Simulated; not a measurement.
The same path of BF2H + H2S (7 atoms, charge 0, multiplicity 1) was run twice with different band settings. Lost on the way: B1–H2, S5–H7. Made: B1–S5, H2–H7.

Theory: RKS B3LYP-D4/def2-SVP.

Relaxed end points:

```xyz
7
Properties=species:S:1:pos:R:3
B 0.067 0.379 -0.051
H 0.317 0.849 1.024
F 0.997 0.267 -0.981
F -1.182 0.109 -0.398
S 0.369 -2.412 1.037
H -0.375 -2.818 -0.018
H -0.730 -2.211 1.800
```

```xyz
7
Properties=species:S:1:pos:R:3
B 0.162 -0.650 -0.569
H -0.435 0.332 2.389
F 1.150 0.218 -0.690
F -1.076 -0.224 -0.752
S 0.541 -2.374 -0.167
H -0.750 -2.775 -0.162
H -0.128 -0.364 2.364
```

Common settings: movable images 7; climbing image yes; spring 5.0 eV/Å²; optimiser quadratic models (default); force threshold 0.03 eV/Å; iteration limit 60; end points relaxed.

| run | start path |
| --- | --- |
| 1 | through a guess of the saddle point |
| 2 | straight line |

(1) What does each run give, and how far can it be trusted?

Results:

(1) Run 1: converged after 33 iterations, highest image 1.346 eV above the first end. A vibrational analysis at the climbing image gives one clearly imaginary mode, 1096i cm⁻¹: a first-order saddle point.
Run 2: converged after 53 iterations, highest image 1.346 eV above the first end. Another band between the same ends (7 images) ends at a top of the same energy, where a vibrational analysis finds 1 clearly imaginary mode.
The orbitals stay closed-shell, which can raise the energy where a bond breaks towards radicals; this wasn't checked here.

Wall times: B3LYP-D4/def2-SVP relaxation (2 runs, 7 atoms), 39 to 63 s each; B3LYP-D4/def2-SVP vibrational analysis, 67 s; B3LYP-D4/def2-SVP path search (2 runs, 7 atoms), 8.9 to 13 min each. They ran on one thread of Arm Neoverse V1. The times give a sense of scale, and aren't a controlled comparison. The hosts were shared with other jobs. The program was a development build.
